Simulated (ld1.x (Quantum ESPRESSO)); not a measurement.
# carbon: PAW pseudisation with PBEsol, non-relativistic reference atom.

ld1.x (Quantum ESPRESSO) 7.5 input, shortened:

```
&input
   title='C', zed=6., rel=0, dft='PBESOL', iswitch=3,
   config='[He] 2s2 2p0 3d-2'
 /
 &inputp
   pseudotype=3, lpaw=.true., tm=.true., lloc=-1, rcloc=2.00,
   nlcc=.true., new_core_ps=.true., rcore=0.25,
   which_augfun='PSQ', rmatch_augfun=0.35
 /
5
2S  1  0   2.00   0.00  0.40  0.40  0.0
2S  1  0   0.00  -0.80  0.40  0.40  0.0
2P  2  1   0.00   0.00  2.40  2.55  0.0
2P  2  1   0.00  -1.45  2.40  2.55  0.0
3D  3  2  -2.00   0.50  2.60  2.75  0.0
 &test
   configts(1)='2s2 2p0'
 /
```

All-electron outer shells of the reference configuration (PBEsol, non-relativistic, ld1.x):

| shell | level (eV) | outermost node (bohr) | outermost maximum (bohr) |
| --- | --- | --- | --- |
| 2s | -40.16 | 0.37 | 1.13 |
| 2p | -31.58 | – | 1.02 |

Problem. Does this generation succeed?

Solution. No. ld1.x (Quantum ESPRESSO) 7.5 stopped with "invmat: error in DGETRF": a PAW channel has rcut = rcutus, so it is not pseudised and its block of the matrix B = ⟨φ|χ⟩ is zero.

The calculation behind this lasted 0.04 s of wall time on one thread (processor not recorded).
